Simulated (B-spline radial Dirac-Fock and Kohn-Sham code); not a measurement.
Form factor and incoherent scattering function of Lu⁵²⁺

System: lutetium as Lu⁵²⁺ in the configuration [Ar] 3d1.

The computed values come from an atomic code on a B-spline grid: Dirac-Fock orbitals of the configuration average with a finite nucleus. f₀ is the Fourier transform of the spherical electron density, S the Waller-Hartree incoherent function, and s = sin θ/λ.

| s (Å⁻¹) | f₀ | S |
| --- | --- | --- |
| 0 | 19.000 | 0.000 |
| 0.07 | 18.984 | 0.017 |
| 0.08 | 18.979 | 0.022 |
| 0.1 | 18.967 | 0.035 |
| 0.12 | 18.953 | 0.050 |
| 0.15 | 18.927 | 0.078 |
| 0.18 | 18.894 | 0.112 |
| 0.22 | 18.843 | 0.166 |
| 0.27 | 18.764 | 0.249 |
| 0.33 | 18.649 | 0.370 |
| 0.41 | 18.462 | 0.564 |
| 0.5 | 18.209 | 0.825 |
| 0.61 | 17.841 | 1.199 |
| 0.75 | 17.290 | 1.748 |
| 0.92 | 16.518 | 2.495 |
| 1.13 | 15.450 | 3.491 |
| 1.38 | 14.092 | 4.704 |
| 1.69 | 12.403 | 6.144 |
| 2.08 | 10.466 | 7.756 |
| 2.54 | 8.632 | 9.329 |
| 3.12 | 7.052 | 10.871 |
| 3.82 | 5.914 | 12.257 |
| 4.68 | 5.013 | 13.538 |

f₀ starts at the number of electrons, 19, and has fallen to half at s ≈ 2.32 Å⁻¹. The sum of ⟨r²⟩ over the electrons is 0.4438 bohr².
